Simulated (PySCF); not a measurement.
Choosing a molecule for a target property.

Each SMILES stands for a single optimised conformer of the isolated species, non-relativistic unless stated. Electronic properties by PySCF.

Dipoles, sizes and rotational constants follow the conformer. The torsions of the flexible species, by atom-mapped SMILES:
- `[CH2:1]=[CH:2][O:3][Si@@H:4]([OH:5])[C@@H:6]1[CH2:7][CH2:8][NH:9]1`: C1–C2–O3–Si4 -6°, C2–O3–Si4–O5 56°, O3–Si4–C6–C7 -62°, H–O5–Si4–O3 149°
- `[CH3:1][O:2][SiH:3]([C:4]#[C:5][CH2:6][NH2:7])[O:8][CH3:9]`: C1–O2–Si3–C4 57°, O2–Si3–O8–C9 -57°, H–N7–C6–C5 -59°, H–N7–C6–C5 59°
- `[CH3:1][c:2]1[cH:3][cH:4][cH:5][cH:6][c:7]1[NH:8][NH2:9]`: C6–C7–N8–N9 0°, H–N9–N8–C7 60°, H–N9–N8–C7 -60°
- `[CH3:1][CH:2]([CH3:3])[SiH2:4][S:5][CH2:6][SiH2:7][Cl:8]`: C1–C2–Si4–S5 62°, C2–Si4–S5–C6 180°, Si4–S5–C6–Si7 180°, S5–C6–Si7–Cl8 180°
- `[CH3:1][C@@H:2]1[CH2:3][P@@:4]1(=[O:5])[CH:6]1[CH2:7][CH2:8]1`: C3–P4–C6–C7 21°
- `[CH3:1]/[C:2](=[CH:3]/[CH2:4][F:5])[O:6][C:7]([F:8])([F:9])[F:10]`: C2–C3–C4–F5 -164°, C1–C2–O6–C7 -36°, C2–O6–C7–F8 -168°

The conformers of `C#CCN1C[C@H](C)C=N1` aren't listed.

Question: Wanted: dipole moment below 1.7 D (PBE0/pcSseg-1) and smallest rotational constant below 0.8 GHz (GFN2-xTB), at GFN2-xTB geometries. Which candidate meets both?
A. `[C@@H]1(NCC1)[Si@H](O)OC=C`
B. `CO[SiH](C#CCN)OC`
C. `CC1=CC=CC=C1NN`
D. `CC(C)[SiH2]SC[SiH2]Cl`

Answer: B. Computed values:
```
                   species  dipole moment  smallest rotational constant
            CC1=CC=CC=C1NN         0.75 D                     0.955 GHz
          CO[SiH](C#CCN)OC         1.34 D                     0.537 GHz
     CC(C)[SiH2]SC[SiH2]Cl         2.01 D                     0.302 GHz
[C@@H]1(NCC1)[Si@H](O)OC=C         2.49 D                     0.711 GHz
```

Question: Wanted: HOMO–LUMO gap above 7.6 eV (PBE0/pcSseg-1) and HOMO energy below -5.8 eV (PBE0/pcSseg-1), at GFN2-xTB geometries. Which candidate meets both?
A. `S(C[SiH2]Cl)[SiH2]C(C)C`
B. `Cc1ccccc1NN`
C. `C#CCN1C[C@H](C)C=N1`
D. `C/C(=C/CF)OC(F)(F)F`
E. `C[C@@H]1C[P@@]1(=O)C1CC1`
F. `C=CO[Si@@H](O)[C@@H]1CCN1`

Answer: E. Computed values:
```
                  species  HOMO–LUMO gap  HOMO energy
              Cc1ccccc1NN        5.79 eV     -5.67 eV
      C#CCN1C[C@H](C)C=N1        6.20 eV     -5.93 eV
  S(C[SiH2]Cl)[SiH2]C(C)C        6.84 eV     -6.94 eV
C=CO[Si@@H](O)[C@@H]1CCN1        7.28 eV     -6.51 eV
      C/C(=C/CF)OC(F)(F)F        7.46 eV     -7.65 eV
 C[C@@H]1C[P@@]1(=O)C1CC1        7.77 eV     -6.81 eV
```

Timing: 7 timed runs behind this (PBE0/pcSseg-1 NMR shielding; inputs of 16 to 21 atoms) took 51 to 92 s of wall time each (median 76 s), on one thread of various Arm Neoverse and Intel Xeon processors (where recorded). Some hosts were shared with other jobs.
